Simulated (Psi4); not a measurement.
The Psi4 input:
```
memory 2 GB

molecule mol {
0 1
  C     1.520616    0.691102   -0.005370
  C     0.011604    0.831165    0.003177
  S    -0.761806   -0.837889    0.000775
  H    -2.020391   -0.404145    0.009138
  H    -0.330410    1.349655    0.898847
  H    -0.339868    1.356605   -0.884748
  H     1.984528    1.675249   -0.003995
  H     1.855539    0.144186    0.873179
  H     1.846181    0.151063   -0.891656
}

set basis cc-pvdz
set reference rhf

energy('mp2')
print_variables()
```

### Question
What nuclear repulsion energy does MP2/cc-pVDZ (Psi4 1.11) give?

### Answer
107.4567 Eh

### Question
Give the MP2 correlation energy at the level MP2/cc-pVDZ.

### Answer
-0.4415 Eh

### Question
What total energy does MP2/cc-pVDZ give?

### Answer
-477.2046 Eh

### Question
What number of basis functions does MP2/cc-pVDZ give?

### Answer
76
